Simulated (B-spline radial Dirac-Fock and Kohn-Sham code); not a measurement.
Calculated with a radial finite-basis atomic code, using Dirac-Fock (average of configuration) total-energy differences with a finite nucleus, the Breit interaction including its frequency dependence, and self-energy and vacuum-polarisation corrections. Electron correlation is not included.

Question: Identify the element and charge state from the binding energies below (tabulated ground configuration; the least bound level is included).

| level | binding energy (eV) |
| --- | --- |
| 1s | 23227.9 |
| 2s | 5007.2 |
| 2p | 4722.9 |

Answer: Tc³⁴⁺: Z = 43 with 9 electrons, [He] 2s2 2p5. The hydrogen-like estimate √(E/Ry) = 41.3 for the K level lies 1.7 below Z (screening lowers it, relativity raises it); the outermost level, at 4722.9 eV, points to the charge.

Question: Identify the element and charge state from the binding energies below (tabulated ground configuration; the least bound level is included).

| level | binding energy (eV) |
| --- | --- |
| K | 92958.0 |
| L2 | 20045.1 |
| L3 | 17844.7 |
| M1 | 8042.6 |
| M2 | 7785.7 |
| M3 | 7217.1 |
| M4,5 | 6848.7 |

Answer: Pb⁶³⁺: Z = 82 with 19 electrons, [Ar] 3d1. The hydrogen-like estimate √(E/Ry) = 82.7 for the K level lies 0.7 above Z (screening lowers it, relativity raises it); the outermost level, at 6848.7 eV, points to the charge.

Question: An atom or ion in its tabulated ground configuration has these computed binding energies (the last is its least bound level). Which is it?

```
level  binding energy (eV)
   1s              43658.2
2p1/2               8070.6
2p3/2               7589.2
   3s               2937.1
3p1/2               2775.7
3p3/2               2667.9
   3d               2410.9
```

Answer: Pr³⁵⁺: Z = 59 with 24 electrons, [Ar] 3d6. The hydrogen-like estimate √(E/Ry) = 56.6 for the K level lies 2.4 below Z (screening lowers it, relativity raises it); the outermost level, at 2410.9 eV, points to the charge.

Question: Identify the element and charge state from the binding energies below (tabulated ground configuration; the least bound level is included).

| level | binding energy (eV) |
| --- | --- |
| 1s | 124830.6 |
| 2s | 26151.1 |
| 3s | 8865.8 |
| 3d3/2 | 6907.5 |
| 3d5/2 | 6704.9 |
| 4p3/2 | 3611.8 |
| 4d | 3328.4 |

Answer: Pu⁵⁵⁺: Z = 94 with 39 electrons, [Kr] 4d3. The hydrogen-like estimate √(E/Ry) = 95.8 for the K level lies 1.8 above Z (screening lowers it, relativity raises it); the outermost level, at 3328.4 eV, points to the charge.

Question: An atom or ion in its tabulated ground configuration has these computed binding energies (the last is its least bound level). Which is it?

```
level  binding energy (eV)
    K             172287.5
   L1              40140.7
   L2              39171.9
   L3              31209.3
   M1              15319.5
   M2              14910.4
 M4,5              12092.5
```

Answer: Sg⁸⁴⁺: Z = 106 with 22 electrons, [Ar] 3d4. The hydrogen-like estimate √(E/Ry) = 112.5 for the K level lies 6.5 above Z (screening lowers it, relativity raises it); the outermost level, at 12092.5 eV, points to the charge.
